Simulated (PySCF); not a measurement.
Computed with PySCF 2.14.0 with TPSSh-D3(BJ)/def2-TZVP // B3LYP-D3(BJ)/def2-TZVP.

```python
import json, numpy as np
from pyscf import gto, dft
from fastk import lowrank_exchange
atoms = """
C      1.616757    -0.071963    -0.687910
Al    -0.272903    -0.439283    -1.144866
C     -1.635069     0.084744     0.191032
H      1.871778    -0.587200     0.245378
H      1.745104     1.001743    -0.508416
H      2.332664    -0.377171    -1.451605
H     -2.661326    -0.141250    -0.099581
H     -1.562842     1.161974     0.380276
H     -1.428306    -0.423442     1.139910
"""
def scf(charge, spin, dm0=None):
    mol = gto.M(atom=atoms, basis='def2-tzvp', ecp={}, charge=charge, spin=spin, verbose=4, max_memory=5040)
    mf = dft.KS(mol, xc='tpssh').density_fit(auxbasis="def2-universal-jkfit")
    mf.disp = 'd3bj'
    mf.grids.level = 3
    mf.conv_tol = 1e-8
    mf.max_cycle = 60
    mf.kernel(dm0)
    if not mf.converged:
        mf = mf.newton().run(mf.mo_coeff, mf.mo_occ).undo_soscf()
    return mf
mf = scf(0, 1)
lowrank_exchange(mf)  # same exchange matrices as the stock routine, built faster for response steps
mo, _, stable, _ = mf.stability(return_status=True)
if not stable:
    mf.kernel(mf.make_rdm1(mo, mf.mo_occ))
e, occ = np.ravel(mf.mo_energy), np.ravel(mf.mo_occ)
ev = 27.211386245988
occupied, empty = np.sort(e[occ > 0]) * ev, np.sort(e[occ == 0]) * ev
print("highest occupied levels (eV):", np.round(occupied[-6:], 3))
print("lowest empty levels (eV):", np.round(empty[:6], 3))
res = dict(converged=bool(mf.converged), energy=mf.e_tot, dispersion=float(mf.get_dispersion()) if mf.do_disp() else 0.0, nlc=bool(mf.do_nlc()), nao=mf.mol.nao, cycles=mf.cycles,
           occupied=occupied[-8:].tolist(), empty=empty[:8].tolist(), dipole=mf.dip_moment().tolist(), s2=float(mf.spin_square()[0]),
           mulliken=mf.mulliken_pop(verbose=3)[1].tolist(), meta_lowdin=mf.mulliken_meta(verbose=3)[1].tolist())
res["spin_pop"] = mf.mulliken_spin_pop(verbose=3)[1].tolist()
json.dump(res, open("result.json", "w"))
```

Output (fastk is a local helper that only speeds up exchange builds; the second block of atomic charges is the meta-Löwdin one):

```
nuclear repulsion = 88.7454974959475
number of shells = 59
number of NR pGTOs = 203
number of NR cGTOs = 135
basis = def2-tzvp
ecp = {}

******** <class 'pyscf.df.df_jk.DFUKS'> ********
method = DFUKS
initial guess = minao
damping factor = 0
level_shift factor = 0
DIIS = <class 'pyscf.scf.diis.CDIIS'>
diis_start_cycle = 1
diis_space = 8
diis_damp = 0
SCF conv_tol = 1e-08
SCF conv_tol_grad = None
SCF max_cycles = 60
direct_scf = False
number electrons alpha = 16  beta = 15
XC library pyscf.dft.libxc version 7.1.2
    S. Lehtola, C. Steigemann, M. J. T. Oliveira, and M. A. L. Marques,  SoftwareX 7, 1–5 (2018)
XC functionals = tpssh
    V. N. Staroverov, G. E. Scuseria, J. Tao, and J. P. Perdew,  J. Chem. Phys. 119, 12129 (2003)
radial grids:
    Treutler-Ahlrichs [JCP 102, 346 (1995); DOI:10.1063/1.469408] (M4) radial grids

becke partition: Becke, JCP 88, 2547 (1988); DOI:10.1063/1.454033
grids dens level: 3
symmetrized grids: False
small_rho_cutoff = 0
tot grids = 106264
******** <class 'pyscf.df.df.DF'> ********
auxbasis = def2-universal-jkfit
Calc dispersion correction with DFTD3.
Parameters: xc=tpssh, version=d3bj, atm=False
init E= -322.110610306378
  alpha nocc = 16  HOMO = -0.152809045600936  LUMO = -0.072392044265559
  beta  nocc = 15  HOMO = -0.337093219098691  LUMO = -0.152809045600939

WARN: HOMO -0.152809045600936 >= LUMO -0.152809045600939

cycle= 1 E= -322.185073312133  delta_E= -0.0745  |g|= 0.426  |ddm|= 1.62
  alpha nocc = 16  HOMO = -0.136116055866843  LUMO = -0.0281458199730054
  beta  nocc = 15  HOMO = -0.160964118038788  LUMO = -0.08063202480783
  HOMO = -0.136116055867  LUMO = -0.0806320248078  gap/eV = 1.50980
cycle= 2 E= -322.086845694664  delta_E= 0.0982  |g|= 0.581  |ddm|=  0.9
  alpha nocc = 16  HOMO = -0.165030808329114  LUMO = -0.0380828905302124
  beta  nocc = 15  HOMO = -0.25704031006066  LUMO = -0.0907709674587984
  HOMO = -0.165030808329  LUMO = -0.0907709674588  gap/eV = 2.02071
cycle= 3 E= -322.283813781885  delta_E= -0.197  |g|= 0.0224  |ddm|= 0.553
  alpha nocc = 16  HOMO = -0.167343506420448  LUMO = -0.0360872149270222
  beta  nocc = 15  HOMO = -0.252360764074957  LUMO = -0.0908843603638836
  HOMO = -0.16734350642  LUMO = -0.0908843603639  gap/eV = 2.08056
cycle= 4 E= -322.284140300967  delta_E= -0.000327  |g|= 0.0105  |ddm|= 0.0564
  alpha nocc = 16  HOMO = -0.166879719996498  LUMO = -0.0359463738265191
  beta  nocc = 15  HOMO = -0.252814573948154  LUMO = -0.0894867026425814
  HOMO = -0.166879719996  LUMO = -0.0894867026426  gap/eV = 2.10597
cycle= 5 E= -322.284216025353  delta_E= -7.57e-05  |g|= 0.00109  |ddm|= 0.0112
  alpha nocc = 16  HOMO = -0.166941490010025  LUMO = -0.0361145402306526
  beta  nocc = 15  HOMO = -0.253117046180417  LUMO = -0.0896354389940157
  HOMO = -0.16694149001  LUMO = -0.089635438994  gap/eV = 2.10360
cycle= 6 E= -322.284217043407  delta_E= -1.02e-06  |g|= 0.000281  |ddm|= 0.00297
  alpha nocc = 16  HOMO = -0.166934004060554  LUMO = -0.0361296790161951
  beta  nocc = 15  HOMO = -0.253090727472244  LUMO = -0.0896647026077027
  HOMO = -0.166934004061  LUMO = -0.0896647026077  gap/eV = 2.10260
cycle= 7 E= -322.284217082864  delta_E= -3.95e-08  |g|= 7.13e-05  |ddm|= 0.000423
  alpha nocc = 16  HOMO = -0.166926477019569  LUMO = -0.0361259546678667
  beta  nocc = 15  HOMO = -0.253078841676306  LUMO = -0.0896548918619402
  HOMO = -0.16692647702  LUMO = -0.0896548918619  gap/eV = 2.10267
cycle= 8 E= -322.284217086135  delta_E= -3.27e-09  |g|= 1.88e-05  |ddm|= 8.44e-05
  alpha nocc = 16  HOMO = -0.166927157932367  LUMO = -0.0361284808420343
  beta  nocc = 15  HOMO = -0.253081321201691  LUMO = -0.089651856542794
  HOMO = -0.166927157932  LUMO = -0.0896518565428  gap/eV = 2.10277
Extra cycle  E= -322.284217086575  delta_E= -4.4e-10  |g|= 1.01e-05  |ddm|= 3.63e-05
converged SCF energy = -322.284217086575  <S^2> = 0.75154817  2S+1 = 2.0015476
uhf_internal: lowest eigs of H = [0.15002249 0.2751136  0.3295174 ]
<class 'pyscf.df.df_jk.DFUKS'> wavefunction is stable in the internal stability analysis
highest occupied levels (eV): [-10.035  -9.551  -9.077  -7.173  -6.887  -4.542]
lowest empty levels (eV): [-2.44  -1.616 -0.983  0.648  0.753  0.838]
Calc dispersion correction with DFTD3.
Parameters: xc=tpssh, version=d3bj, atm=False
Dipole moment(X, Y, Z, Debye):  0.09631,  0.16267,  0.32718
 ** Mulliken atomic charges   ( Nelec_alpha | Nelec_beta ) **
charge of  0C =     -0.56795  (     3.31608      3.25187 )
charge of  1Al =      0.34998  (     6.74632      5.90369 )
charge of  2C =     -0.56791  (     3.31605      3.25185 )
charge of  3H =      0.12665  (     0.44144      0.43191 )
charge of  4H =      0.12667  (     0.44142      0.43191 )
charge of  5H =      0.13964  (     0.42791      0.43246 )
charge of  6H =      0.13964  (     0.42791      0.43246 )
charge of  7H =      0.12660  (     0.44142      0.43198 )
charge of  8H =      0.12667  (     0.44146      0.43187 )
 ** Mulliken pop alpha/beta on meta-lowdin orthogonal AOs **
 ** Mulliken atomic charges   ( Nelec_alpha | Nelec_beta ) **
charge of  0C =     -0.63299  (     3.35820      3.27479 )
charge of  1Al =      0.55030  (     6.62679      5.82292 )
charge of  2C =     -0.63301  (     3.35821      3.27481 )
charge of  3H =      0.11877  (     0.44521      0.43602 )
charge of  4H =      0.11879  (     0.44519      0.43602 )
charge of  5H =      0.12028  (     0.43801      0.44170 )
charge of  6H =      0.12029  (     0.43801      0.44170 )
charge of  7H =      0.11883  (     0.44512      0.43605 )
charge of  8H =      0.11874  (     0.44527      0.43599 )
 ** Mulliken Spin Density (per atom)  **
spin density of  0 C =      0.06421
spin density of  1 Al =      0.84263
spin density of  2 C =      0.06420
spin density of  3 H =      0.00952
spin density of  4 H =      0.00950
spin density of  5 H =     -0.00455
spin density of  6 H =     -0.00455
spin density of  7 H =      0.00944
spin density of  8 H =      0.00958
```

Cost: around 5 core-minutes (rough).
